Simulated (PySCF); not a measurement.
Delta-SCF ions had no search for a lower state. 

**B12H12 (charge -2) (charge -2, multiplicity 1)**

Level of theory: CAM-B3LYP-D3(BJ)/def2-SVPD // B3LYP-D3(BJ)/def2-SVP (PySCF).

```yaml
HOMO: -1.07 eV
vertical detachment energy (Delta-SCF): 1.46 eV
total_energy: -305.2693 Ha
cost: around 18 core-minutes (rough)
```

```xyz
24

B     -0.0021    -0.8956    -1.4449
B     -0.8943    -1.4457     0.0029
B     -1.4471    -0.0006    -0.8920
B      0.0014    -0.8920     1.4471
B     -0.8932     1.4464    -0.0007
B      1.4449    -0.0017    -0.8956
B     -0.0014     0.8920    -1.4472
B      0.8932    -1.4464     0.0007
B     -1.4449     0.0017     0.8956
B      0.0021     0.8956     1.4449
B      0.8943     1.4457    -0.0029
B      1.4471     0.0006     0.8920
H     -0.0037    -1.5379    -2.4811
H     -1.5357    -2.4824     0.0050
H     -2.4849    -0.0010    -1.5317
H      0.0025    -1.5316     2.4849
H     -1.5338     2.4836    -0.0012
H      2.4811    -0.0029    -1.5378
H     -0.0025     1.5316    -2.4849
H      1.5338    -2.4836     0.0012
H     -2.4811     0.0029     1.5378
H      0.0036     1.5379     2.4810
H      1.5357     2.4824    -0.0050
H      2.4849     0.0010     1.5317
```
Charge -2, spin multiplicity 1.
